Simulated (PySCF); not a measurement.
Gas-phase reaction: 4 CH2CF2 + 4 CF3 → C4H8 (1-butene) + 4 C2F5

Energies from PySCF, thermal terms from the rigid-rotor harmonic-oscillator model, ideal gas at 1 bar. S°(298 K) at PBE0/def2-TZVP differs from the NASA 1993 table for C4H8 (1-butene) (-15 J/mol/K); whether the harmonic model or the table's entry is off was not settled. † marks an energy on the PBE0/def2-TZVP geometry and frequencies; other levels use their own. MP2 freezes the core. 6-31G* has spherical d functions here. Open shells (unrestricted): CF3 (multiplicity 2), C2F5 (multiplicity 2); the rest are closed-shell singlets. B3LYP is the form with VWN-RPA correlation. C2F5: computed as isolated molecules; such fragments, hydroxides, amides, oligomers or adducts are transient or little studied in the gas. MP2 isn't extrapolated to the basis-set limit; its ΔH°(298 K) is -344.2 kJ in def2-SVP and -315.6 kJ in def2-TZVPP. The harmonic model lacks anharmonicity and excited electronic states, which grow with temperature; levels with a mode under 35 cm⁻¹ are left out. Internal rotation in C4H8 (1-butene), C2F5 is treated as a harmonic vibration of one conformer, which makes the entropy rough.

ΔH° and ΔS° at 298 K: B3LYP/6-31G* -331 kJ, -453 J/K; B3LYP/def2-TZVP† -242 kJ, -462 J/K; BLYP/def2-TZVP† -188 kJ, -462 J/K; MP2/def2-SVP† -344 kJ, -462 J/K; MP2/def2-TZVPP† -316 kJ, -462 J/K; PBE/def2-SVP -331 kJ, -454 J/K.

### Question
With the heat capacities included, give log10 K (1 bar) at 500, 800, 1400, 1600, 1800 K from B3LYP/6-31G*, B3LYP/def2-TZVP†, BLYP/def2-TZVP†, MP2/def2-SVP†, MP2/def2-TZVPP†, PBE/def2-SVP.

### Answer
| T (K) | B3LYP/6-31G* | B3LYP/def2-TZVP† | BLYP/def2-TZVP† | MP2/def2-SVP† | MP2/def2-TZVPP† | PBE/def2-SVP |
|---|---|---|---|---|---|---|
| 500 | 11.0 | 1.3 | -4.3 | 12.0 | 9.0 | 11.0 |
| 800 | -1.6 | -7.8 | -11.3 | -1.1 | -3.0 | -1.5 |
| 1400 | -10.1 | -13.8 | -15.8 | -10.0 | -11.1 | -10.0 |
| 1600 | -11.4 | -14.7 | -16.4 | -11.4 | -12.3 | -11.4 |
| 1800 | -12.4 | -15.4 | -16.9 | -12.4 | -13.2 | -12.3 |
